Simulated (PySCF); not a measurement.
Job file and geometry (Å, from GFN2-xTB) of an NMR shielding run on SMILES BCC[C@H]1C[S][AlH][S]1, C4H10AlBS2, PySCF, GIAO PBE0/pcSseg-1 NMR shielding, non-relativistic, gas phase; density fitting, a coarse starting grid and PySCF grid level 2 are the driver's defaults:

```
$ OMP_NUM_THREADS=1 python probes_run.py task.json out

{"job": {"kind": "nmr", "xc": "PBE0", "basis": "pcSseg-1"}, "charge": 0, "multiplicity": 1}
B      2.633461     1.198750     0.198073
C      1.640071     0.037718    -0.160156
C      0.344397     0.456021    -0.857629
C     -0.582907    -0.703546    -1.203996
C     -1.082424    -1.498143     0.002065
S     -2.052742    -0.524590     1.241403
Al    -2.895974     0.716897    -0.370483
S     -2.006157    -0.071437    -2.222235
H      2.323411     2.317959     0.072079
H      3.689029     0.927619     0.618510
H      1.397316    -0.458734     0.785858
H      2.137060    -0.728902    -0.761842
H      0.583468     0.986427    -1.781294
H     -0.209340     1.161068    -0.212710
H     -0.066410    -1.405342    -1.865861
H     -0.236572    -1.914797     0.548974
H     -1.713750    -2.322014    -0.332201
H     -3.910695     1.831363    -0.239732
```

Task: Write the output of this run.

Result: 
```
coarse grid: 16504 points
cycle   1  E = -1221.3703893246  dE =  6.989e-01  |g| = 3.925e-01  |ddm| = 3.904e+00
cycle   2  E = -1221.3700717304  dE =  3.176e-04  |g| = 4.229e-01  |ddm| = 9.842e-01
cycle   3  E = -1221.4193451134  dE = -4.927e-02  |g| = 4.425e-02  |ddm| = 5.216e-01
cycle   4  E = -1221.4197353033  dE = -3.902e-04  |g| = 2.046e-02  |ddm| = 6.890e-02
cycle   5  E = -1221.4198328860  dE = -9.758e-05  |g| = 6.836e-03  |ddm| = 2.818e-02
cycle   6  E = -1221.4198445207  dE = -1.163e-05  |g| = 2.458e-03  |ddm| = 1.221e-02
cycle   7  E = -1221.4198462219  dE = -1.701e-06  |g| = 3.613e-04  |ddm| = 3.646e-03
final grid: 145144 points
cycle   8  E = -1221.4698384333  dE = -4.642e-05  |g| = 9.625e-03  |ddm| = 3.521e-02
cycle   9  E = -1221.4698142044  dE =  2.423e-05  |g| = 1.356e-02  |ddm| = 2.407e-02
cycle  10  E = -1221.4698617913  dE = -4.759e-05  |g| = 1.333e-03  |ddm| = 1.606e-02
cycle  11  E = -1221.4698622767  dE = -4.855e-07  |g| = 2.671e-04  |ddm| = 1.923e-03
cycle  12  E = -1221.4698622943  dE = -1.758e-08  |g| = 6.953e-05  |ddm| = 3.147e-04
cycle  13  E = -1221.4698622956  dE = -1.279e-09  |g| = 1.605e-05  |ddm| = 8.844e-05
cycle  14  E = -1221.4698622956  dE = -6.685e-11  |g| = 4.263e-06  |ddm| = 2.514e-05
converged SCF energy = -1221.4698622956

GIAO shielding tensors (ppm)
atom      isotropic    diamagn.    paramagn.     s11        s22        s33       span
  0 B        7.768     190.725    -182.958    -70.942    -32.204    126.449    197.391
  1 C      151.964     250.742     -98.778    121.276    164.512    170.105     48.829
  2 C      141.496     250.117    -108.621    103.754    137.220    183.514     79.760
  3 C      132.247     250.100    -117.853    107.460    132.523    156.757     49.297
  4 C      146.159     251.166    -105.007    114.932    158.888    164.657     49.726
  5 S      635.762    1057.718    -421.956    522.551    638.014    746.721    224.170
  6 Al     298.536     795.824    -497.288    242.123    311.106    342.380    100.257
  7 S      507.094    1058.276    -551.182    356.529    487.462    677.291    320.763
  8 H       23.778      29.158      -5.379     14.346     27.417     29.572     15.225
  9 H       23.689      28.772      -5.083     16.273     27.135     27.659     11.386
 10 H       30.444      31.959      -1.515     24.350     31.654     35.327     10.977
 11 H       30.148      31.000      -0.852     24.948     28.722     36.774     11.826
 12 H       29.545      32.900      -3.355     23.985     30.585     34.066     10.081
 13 H       29.828      33.775      -3.947     26.026     30.864     32.595      6.568
 14 H       28.291      32.515      -4.223     23.346     26.995     34.533     11.187
 15 H       28.186      32.162      -3.976     22.661     26.567     35.328     12.667
 16 H       28.502      30.995      -2.492     22.216     26.903     36.388     14.173
 17 H       26.459      27.859      -1.400     22.654     22.942     33.783     11.129
```

Size and cost of the density-fitted run: 207 basis functions, 75 s wall time on 1 thread of an Arm Neoverse N1, shared host; peak memory 0.86 GiB.
